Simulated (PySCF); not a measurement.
## Two-component Hartree-Fock for Db⁶⁶⁺ (dubnium, charge +66)

Start: [Kr] 4d3; 4d3/2 filled at m_j = -1/2, +1/2, +3/2. Calculated with PySCF 2.14 in an uncontracted even-tempered set (15 s from 13 bohr⁻², ratio 2.8; 14 p from 17 bohr⁻², ratio 2.8; 9 d from 17 bohr⁻², ratio 2.8; 3 f from 61 bohr⁻², ratio 3): generalised Hartree-Fock with the X2C-1e Hamiltonian and a Gaussian nucleus; one run each with spin-orbit coupling (SO) switched off, then screened by Boettger's factors.

| spinor shell | electrons | ε, spin-free (eV) | ε, screened SO (eV) | weight of nominal j (screened SO) | rms radius, screened SO (bohr) |
| --- | --- | --- | --- | --- | --- |
| 1s1/2 | 2 | -166021.0 | -165817.4 | 1.000 | 0.0123 |
| 2s1/2 | 2 | -36240.6 | -36169.7 | 1.000 | 0.0499 |
| 2p1/2 | 2 | -29420.6 | -35171.8 | 1.000 | 0.0412 |
| 2p3/2 | 4 | -29420.6 | -27602.7 | 1.000 | 0.0526 |
| 3s1/2 | 2 | -12495.7 | -12468.6 | 1.000 | 0.127 |
| 3p1/2 | 2 | -10613.5 | -12022.0 | 1.000 | 0.120 |
| 3p3/2 | 4 | -10613.5 | -10142.2 | 1.000 | 0.141 |
| 3d3/2 | 4 | -9292.2 | -9495.1 | 1.000 | 0.121 |
| 3d5/2 | 6 | -9292.2 | -9135.6 | 1.000 | 0.126 |
| 4s1/2 | 2 | -5821.6 | -5811.4 | 1.000 | 0.267 |
| 4p1/2 | 2 | -5148.9 | -5629.3 | 1.000 | 0.259 |
| 4p3/2 | 4 | -5148.9 | -4983.5 | 1.000 | 0.289 |
| 4d3/2 | 3 | -4651.1 | -4711.8 | 1.000 | 0.275 |

```json
{"quantity": "E (hartree)", "spin-free": "-35686.66504", "screened SO": "-35916.85747"}
{"quantity": "M_J", "spin-free": "3/2", "screened SO": "3/2"}
{"quantity": "⟨J²⟩", "spin-free": "6.750", "screened SO": "3.752"}
{"quantity": "⟨L²⟩", "spin-free": "12.000", "screened SO": "7.744"}
{"quantity": "⟨S²⟩", "spin-free": "3.750", "screened SO": "2.387"}
```

Each row is a mean over spinors that exchange with the open shell spreads, by up to 20.520 eV (4p1/2).

Breit and QED terms are absent; they matter most for the inner s and p1/2 levels.

Densities and radii are taken from the X2C orbitals without a picture-change correction, which distorts them close to the nucleus.

Without spin-orbit coupling the j labels of p, d and f shells carry no meaning; the spin-free column gives the mean over the occupied spinors of each nl shell, and its ⟨J²⟩ belongs to a mixture of degenerate components.

Time and hardware: of two timed runs behind this, the shorter took 6.8 s of wall time and the longer 15 s, on one thread of Arm Neoverse V2. The hosts were shared with other jobs. Work shared with other runs, such as the integrals, isn't counted.
